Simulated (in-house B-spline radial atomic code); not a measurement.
Orbital energies and mean radii along the 82-electron series, configuration [Xe] 4f14 5d10 6s2 6p2. The effective charge is n√(-2ε), a non-relativistic measure. Computed with a B-spline radial code for spherical atoms: Dirac-Hartree-Fock, average of the configuration, finite nuclei.

```
  ion   Z  energy of 4f7/2 (Eh)  mean radius of 4f7/2 (bohr)  energy of 6s1/2 (Eh)  mean radius of 6s1/2 (bohr)  effective charge of 4f7/2
 Th8+  90               -16.654                      0.37196               -5.0779                       1.4587                     23.086
 Pa9+  91                     ?                            ?                     ?                            ?                          ?
 U10+  92               -20.139                      0.35613                -6.632                       1.3473                     25.386
Np11+  93                     ?                            ?                     ?                            ?                          ?
Pu12+  94               -23.896                      0.34171               -8.3433                       1.2539                     27.652
Am13+  95               -25.874                      0.33496               -9.2575                       1.2125                     28.775
```

Task: Fill in the row of Pa9+.

Result: energy of 4f7/2 (Eh): -18.362; mean radius of 4f7/2 (bohr): 0.36385; energy of 6s1/2 (Eh): -5.8353; mean radius of 6s1/2 (bohr): 1.4003; effective charge of 4f7/2: 24.24.

Task: Fill in the row of Np11+.

Result: energy of 4f7/2 (Eh): -21.983; mean radius of 4f7/2 (bohr): 0.34876; energy of 6s1/2 (Eh): -7.4683; mean radius of 6s1/2 (bohr): 1.2986; effective charge of 4f7/2: 26.523.

Task: How does the screening of 4f7/2 change?

Result: Z less the effective charge goes from 66.91 at Z = 90 to 66.23 at Z = 95; as the effective charge is taken from the energy by the non-relativistic formula, relativistic binding enters this too.

Run times: 6 timed runs behind this took 1.4 to 2.4 s of wall time each (median 1.6 s), on one thread (processor not recorded).
